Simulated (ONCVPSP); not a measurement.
## Cutoff test, Fr (Z = 87), ONCV

Fr, optimised norm-conserving Vanderbilt (ONCV), made with ONCVPSP 4.0.1 (PBE, scalar-relativistic). Core [Xe] 4f14 5d10, reference 6s2 6p6 7s0.5 7p0.5. Waves: 6s+7s: rc 3.00 bohr, ncon 4, nbas 8, qcut 4 1/bohr, 2 projectors; 6p+7p: rc 3.25 bohr, ncon 4, nbas 9, qcut 4.8 1/bohr, 2 projectors; d scattering state at 0.16 Ha: rc 3.05 bohr, ncon 5, nbas 9, qcut 3.1 1/bohr, 3 projectors, debl 0.9 Ha. Local part: polynomial inside 2.70 bohr (lpopt 5, dvloc0 1 Ha). Core correction: Teter function, fcfact 3.25, rcfact 1.45.

In the d channel the program set the typed energies aside and used 0.050, 0.950, 1.850 Ha.

**Question.** For each optimised wave give the share of its norm inside rc, the residual kinetic energy above qcut (Ha) and the cutoffs (Ha) for errors of 10, 1, 0.1 and 0.01 mHa per electron.

**Answer.**

```csv
wave,norm inside rc,residual KE,10 mHa,1 mHa,0.1 mHa,0.01 mHa
6s,0.968,2.4e-06,2.5,5.0,6.4,7.4
7s,0.070,3.3e-06,1.3,4.6,6.3,7.4
6p,0.894,9.0e-09,2.3,4.5,7.0,8.5
7p,0.022,2.1e-08,1.2,2.2,4.7,7.2
d projector 1,0.418,6.1e-05,2.0,2.9,4.2,20.9
d projector 2,0.157,1.1e-04,2.6,3.5,5.8,35.5
d projector 3,0.218,3.7e-03,4.1,12.5,43.2,50.0
```

The occupied waves need 5.0 Ha and 7.0 Ha for 1 and 0.1 mHa.

Run time: the ONCVPSP run behind this took 8.9 s of wall time on one thread (processor not recorded).
